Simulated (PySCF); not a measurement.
A mixed set of molecules. Computed, not measured: PySCF, TDDFT CAM-B3LYP/def2-SVPD, vertical, gas phase, core orbitals frozen in the response. Geometries: PBE0-D3(BJ)/def2-SVP; one conformer of each isolated species. Triplets are in the Tamm–Dancoff approximation. Atoms past krypton carry core potentials; spin–orbit coupling is left out.

**Question.** Rank by computed lowest singlet excitation energy, lowest first.
A. `CO[SiH2]Oc1ccccc1`
B. `C[CH2][Sn]([CH3])([CH2]C)[CH2]C`
C. `ClB(Cl)C1=CSC=C1`
D. `C[NH](C)->[W](<-[C-]#[O+])(<-[C-]#[O+])(<-[C-]#[O+])(<-[C-]#[O+])<-[C-]#[O+]`
E. `BP[SiH2]F`
F. `Cl/C=C/F`

**Answer.** D (3.02 eV), C (4.89 eV), E (5.02 eV), A (5.23 eV), F (6.36 eV), B (6.63 eV).

```tsv
SMILES	S1 (eV)	gap (eV)	first f ≥ 0.01 (nm)	α (au)	T1 (eV)	S1 mainly
C[NH](C)->[W](<-[C-]#[O+])(<-[C-]#[O+])(<-[C-]#[O+])(<-[C-]#[O+])<-[C-]#[O+]	3.02	6.23	410	163.3	2.54	H→L (84%)
ClB(Cl)c1ccsc1	4.89	7.71	253	105.2	3.46	H→L (93%)
BP[SiH2]F	5.02	8.06	247	70.5	3.61	H→L (89%)
CO[SiH2]Oc1ccccc1	5.23	8.58	237	113.2	4.03	H→L (75%)
F/C=C/Cl	6.36	9.63	183	40.3	4.03	H→L+1 (89%)
C[CH2][Sn]([CH3])([CH2]C)[CH2]C	6.63	9.26	187	127.3	6.27	H-1/H→L (≥79%)
```

H and L stand for HOMO and LUMO. A slash joins orbitals within 0.01 eV of each other, whose weights are summed (≥ marks a lower bound).

- `C[NH](C)->[W](<-[C-]#[O+])(<-[C-]#[O+])(<-[C-]#[O+])(<-[C-]#[O+])<-[C-]#[O+]`: for S1 the Löwdin share of tungsten is 50% in HOMO and 11% in LUMO.
- `ClB(Cl)c1ccsc1`: Löwdin shares by element: HOMO carbon 84% (atoms not listed hold the other 16%); LUMO carbon 32% or more, boron 28%, sulfur 13% (atoms not listed hold the other 27%).
- `BP[SiH2]F`: Löwdin shares by element: HOMO phosphorus 60%, boron 18%, silicon 10%, hydrogen 6% or more; LUMO boron 47%, phosphorus 24%, hydrogen 17% or more.
- `CO[SiH2]Oc1ccccc1`: Löwdin shares by element: HOMO carbon 49% or more, oxygen 17% or more (atoms not listed hold the other 33%); LUMO carbon 71% or more (atoms not listed hold the other 29%).
- `F/C=C/Cl`: Löwdin shares by element: HOMO carbon 53%, chlorine 32%, fluorine 12%; LUMO carbon 69%, chlorine 10%, fluorine 8%.
- `C[CH2][Sn]([CH3])([CH2]C)[CH2]C`: Löwdin shares by element: HOMO (one of a set within 0.03 eV) carbon 54% or more, tin 18% (atoms not listed hold the other 28%); LUMO tin 29%, carbon 15% or more (atoms not listed hold the other 56%).

Run times: 6 timed runs behind this (TDDFT CAM-B3LYP/def2-SVPD; inputs of 6 to 26 atoms) needed 8 s to 6.3 min of wall time each (median 2.4 min), on 1 to 2 threads of various AMD EPYC, Arm Neoverse and Intel Xeon processors (where recorded). Some hosts were shared, so the times are rough.
